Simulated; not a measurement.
All numbers were calculated with an electronic-structure code.

Basis-set series for CH$_{7}$BO$_{2}$Si, SMILES `CB(O)[SiH2]O`. Charge 0, multiplicity 1. All single points use the PBE0-D4/def2-TZVP geometry. It is one conformer, not always the lowest.

```json
{"atom": "C1", "x (Å)": "-0.3345", "y (Å)": "-0.5633", "z (Å)": "1.9051"}
{"atom": "B2", "x (Å)": "-0.5135", "y (Å)": "-0.1800", "z (Å)": "0.4020"}
{"atom": "O3", "x (Å)": "-1.7544", "y (Å)": "-0.1990", "z (Å)": "-0.1441"}
{"atom": "Si4", "x (Å)": "0.9490", "y (Å)": "0.3722", "z (Å)": "-0.9012"}
{"atom": "O5", "x (Å)": "0.0369", "y (Å)": "0.6255", "z (Å)": "-2.2772"}
{"atom": "H6", "x (Å)": "0.1162", "y (Å)": "0.2670", "z (Å)": "2.4606"}
{"atom": "H7", "x (Å)": "-1.2760", "y (Å)": "-0.8346", "z (Å)": "2.3884"}
{"atom": "H8", "x (Å)": "0.3665", "y (Å)": "-1.3990", "z (Å)": "2.0099"}
{"atom": "H9", "x (Å)": "-1.7464", "y (Å)": "0.0563", "z (Å)": "-1.0758"}
{"atom": "H10", "x (Å)": "1.9952", "y (Å)": "-0.6651", "z (Å)": "-1.1534"}
{"atom": "H11", "x (Å)": "1.6897", "y (Å)": "1.6164", "z (Å)": "-0.5307"}
{"atom": "H12", "x (Å)": "0.4713", "y (Å)": "0.9036", "z (Å)": "-3.0836"}
```

```csv
functional,basis,functions,energy (Eh),HOMO (eV),LUMO (eV)
PBE0-D4,def2-TZVPP,264,-506.94291,-7.52,-0.50
PBE0-D4,def2-QZVPP,508,-506.96562,-7.54,-0.55
ωB97M-V,def2-TZVPP,264,-507.19878,-9.69,1.49
ωB97M-V,def2-QZVPP,508,-507.22025,-9.71,1.07
```

(1) Give the rows for def2-SVP. (Estimate.)

## Answers

(1) The calculation gave: 
```json
{"functional": "PBE0-D4", "basis": "def2-SVP", "functions": "109", "energy (Eh)": "-506.57980", "HOMO (eV)": "-7.43", "LUMO (eV)": "-0.29"}
{"functional": "ωB97M-V", "basis": "def2-SVP", "functions": "109", "energy (Eh)": "-506.82664", "HOMO (eV)": "-9.57", "LUMO (eV)": "1.79"}
```

Positive LUMOs are unbound and depend on the basis.

Wall-clock times of runs on this molecule (12 atoms): PBE0-D4/def2-SVP single point, 0.96 s; wB97M-V/def2-SVP single point, 4 s; PBE0-D4/def2-QZVPP single point, 8.5 s; wB97M-V/def2-TZVPP single point, 12 s; wB97M-V/def2-QZVPP single point, 20 s; PBE0-D4/def2-TZVP vibrational analysis, 2.8 min. They ran on 4 threads of Arm Neoverse V1. The hosts were shared, so the times are rough. The program was a development build.
